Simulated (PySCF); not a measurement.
Isomers of C5H13AsGe, mass 221.944 u with the commonest isotopes. Theory: PBE0-D3(BJ)/def2-SVP geometry optimisation, gas phase (PySCF). One conformer each, none proved a minimum here; rigid rotors.

Question: Order these by rotational constant C, largest first.
A. `[CH2:1]=[CH:2][CH2:3][GeH2:4][AsH:5][CH2:6][CH3:7]` with C1–C2–C3–Ge4 -103°, C2–C3–Ge4–As5 61°, C3–Ge4–As5–C6 -166°, Ge4–As5–C6–C7 164°
B. `[CH2:1]=[CH:2][GeH2:3][AsH:4][CH:5]([CH3:6])[CH3:7]` with C1–C2–Ge3–As4 4°, C2–Ge3–As4–C5 95°, Ge3–As4–C5–C6 -75°
C. `[AsH2:1][GeH2:2][CH:3]1[CH2:4][CH2:5][CH2:6][CH2:7]1` with H–As1–Ge2–C3 46° and -47°, As1–Ge2–C3–C4 -62°, Ge2–C3–C4–C5 151°, C3–C4–C5–C6 -41°, C4–C5–C6–C7 40°, C5–C6–C7–C3 -25°

Answer: B (673.8 MHz), C (579.5 MHz), A (551.6 MHz).

Question: Order these by dipole moment, smallest first.
A. `[CH2:1]=[CH:2][CH2:3][GeH2:4][AsH:5][CH2:6][CH3:7]` with C1–C2–C3–Ge4 -103°, C2–C3–Ge4–As5 61°, C3–Ge4–As5–C6 -166°, Ge4–As5–C6–C7 164°
B. `[CH2:1]=[CH:2][CH2:3][AsH:4][GeH2:5][CH2:6][CH3:7]` with C1–C2–C3–As4 111°, C2–C3–As4–Ge5 -48°, C3–As4–Ge5–C6 -166°, As4–Ge5–C6–C7 -179°
C. `[CH2:1]=[CH:2][GeH2:3][AsH:4][CH:5]([CH3:6])[CH3:7]` with C1–C2–Ge3–As4 4°, C2–Ge3–As4–C5 95°, Ge3–As4–C5–C6 -75°
D. `[CH3:1][AsH:2][GeH2:3][CH:4]1[CH2:5][CH2:6][CH2:7]1` with C1–As2–Ge3–C4 164°, As2–Ge3–C4–C5 163°, Ge3–C4–C5–C6 -100°, C4–C5–C6–C7 -16°, C5–C6–C7–C4 16°, Ge3–C4–C7–C6 100°
E. `[AsH2:1][GeH2:2][CH:3]1[CH2:4][CH2:5][CH2:6][CH2:7]1` with H–As1–Ge2–C3 46° and -47°, As1–Ge2–C3–C4 -62°, Ge2–C3–C4–C5 151°, C3–C4–C5–C6 -41°, C4–C5–C6–C7 40°, C5–C6–C7–C3 -25°

Answer: B (0.32 D), D (0.63 D), A (0.82 D), C (1.07 D), E (1.59 D).

Question: Order these by rotational constant B, largest first.
A. `[CH2:1]=[CH:2][CH2:3][GeH2:4][AsH:5][CH2:6][CH3:7]` with C1–C2–C3–Ge4 -103°, C2–C3–Ge4–As5 61°, C3–Ge4–As5–C6 -166°, Ge4–As5–C6–C7 164°
B. `[AsH2:1][GeH2:2][CH:3]1[CH2:4][CH2:5][CH2:6][CH2:7]1` with H–As1–Ge2–C3 46° and -47°, As1–Ge2–C3–C4 -62°, Ge2–C3–C4–C5 151°, C3–C4–C5–C6 -41°, C4–C5–C6–C7 40°, C5–C6–C7–C3 -25°
C. `[CH3:1][AsH:2][GeH2:3][CH:4]1[CH2:5][CH2:6][CH2:7]1` with C1–As2–Ge3–C4 164°, As2–Ge3–C4–C5 163°, Ge3–C4–C5–C6 -100°, C4–C5–C6–C7 -16°, C5–C6–C7–C4 16°, Ge3–C4–C7–C6 100°
D. `[CH2:1]=[CH:2][CH2:3][AsH:4][GeH2:5][CH2:6][CH3:7]` with C1–C2–C3–As4 111°, C2–C3–As4–Ge5 -48°, C3–As4–Ge5–C6 -166°, As4–Ge5–C6–C7 -179°
E. `[CH2:1]=[CH:2][GeH2:3][AsH:4][CH:5]([CH3:6])[CH3:7]` with C1–C2–Ge3–As4 4°, C2–Ge3–As4–C5 95°, Ge3–As4–C5–C6 -75°

Answer: E (753.4 MHz), D (728.1 MHz), B (691.3 MHz), A (677.3 MHz), C (616.5 MHz).

| SMILES | point group | Ia (u·Å²) | Ib (u·Å²) | Ic (u·Å²) | κ | μa (D) | μb (D) | μc (D) |
| --- | --- | --- | --- | --- | --- | --- | --- | --- |
| C=C[CH2][GeH2][AsH]CC | C1 | 256.89 | 746.12 | 916.26 | -0.82 | 0.18 | 0.55 | 0.58 |
| [AsH2][GeH2][CH]1CCCC1 | C1 | 283.90 | 731.03 | 872.05 | -0.81 | 1.59 | 0.03 | 0.02 |
| C=[CH][GeH2][AsH]C(C)C | C1 | 275.60 | 670.76 | 750.03 | -0.86 | 0.29 | 0.78 | 0.67 |
| C[AsH][GeH2][CH]1CCC1 | C1 | 169.58 | 819.78 | 926.44 | -0.94 | 0.28 | 0.39 | 0.40 |
| C=CC[AsH][GeH2][CH2]C | C1 | 272.95 | 694.08 | 929.39 | -0.72 | 0.22 | 0.19 | 0.13 |

Cost: 5 timed runs behind this (PBE0-D3(BJ)/def2-SVP geometry optimisation; inputs of 20 atoms) took 3.9 to 6.5 min of wall time each (median 5.3 min), on one thread of various Arm Neoverse and Intel Xeon processors. The hosts were shared, so the times are rough.
